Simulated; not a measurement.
`B[Si](B)(C)[SiH3]` + `C=C(C)F` → `B[SiH](C)[SiH3]` + `B/C=C(/C)F` at 600 K and 1 bar (formal exchange of groups at the Si–B bond).

Computed with an electronic-structure code on PBE0-D4/def2-TZVP structures; ΔE is electronic, products minus reactants. CCSD(T)/CBS is the MP2 limit (def2-TZVPP, def2-QZVPP) plus CCSD(T) − MP2 in def2-TZVPP, frozen cores. Close contacts that the SMILES don't draw, and that count in the energies: H···B 1.31 Å in `B[Si](B)(C)[SiH3]`.

| species | CCSD(T)/CBS energy (Eh) | H − E (kJ/mol) | S (J/(mol·K)) |
| --- | --- | --- | --- |
| `B[Si](B)(C)[SiH3]` | -671.76307 | 362.2 | 509.7 |
| `C=C(C)F` | -216.93493 | 233.6 | 349.2 |
| `B[SiH](C)[SiH3]` | -646.38404 | 312.6 | 486.6 |
| `B/C=C(/C)F` | -242.31971 | 276.2 | 400.9 |

H − E and S are ideal-gas, rigid-rotor, harmonic terms from PBE0-D4/def2-TZVP, for one conformer and one mirror image of each species. 1 Eh = 2625.50 kJ/mol, R = 8.31446 J/(mol·K).

Task: By hand: ΔE, ΔH, ΔS and ΔG.

Result: ΔE = (-646.38404) + (-242.31971) − (-671.76307) − (-216.93493) = -0.00575 Eh = -15.1 kJ/mol. Δ(H − E) = 312.6 + 276.2 − 362.2 − 233.6 = -7.0, so ΔH = -22.1 kJ/mol. ΔS = 486.6 + 400.9 − 509.7 − 349.2 = 28.6 J/(mol·K). ΔG = -22.1 − 600 × (28.6)/1000 = -39.3 kJ/mol.

Task: By hand: the equilibrium constant, and the temperature at which ΔG would vanish if ΔH and ΔS stayed fixed.

Result: log₁₀ K = −ΔG/(RT ln 10) = 3.4. ΔH and −TΔS have one sign here, so there is no such temperature.

TΔS isn't small against ΔH here. A doubt of 5 kJ/mol in ΔE shifts log₁₀ K by 0.4 here. Other conformers and mirror images would add mixing entropy, several J/(mol·K) or more a flexible species. These are equilibria of isolated gas molecules and say nothing of rates. Largest T1 diagnostic: 0.013 (customary marks: 0.02 for closed shells, 0.045 for open ones).

Wall-clock times of runs on species here (9 to 15 atoms): PBE0-D4/def2-TZVPP single point (4 runs), 1.4 to 4.8 s each; PBE0-D4/def2-TZVP relaxation (4 runs), 11 to 53 s each; MP2/def2-QZVPP single point (4 runs), 9.5 to 43 s each; CCSD(T)/def2-TZVPP single point (4 runs), 37 s to 16 min each; PBE0-D4/def2-TZVP vibrational analysis (4 runs), 53 s to 3.2 min each. They ran on 4 threads of Arm Neoverse N1 or Arm Neoverse V1 (where recorded). Some hosts were shared, so the times are rough. The program was a development build.
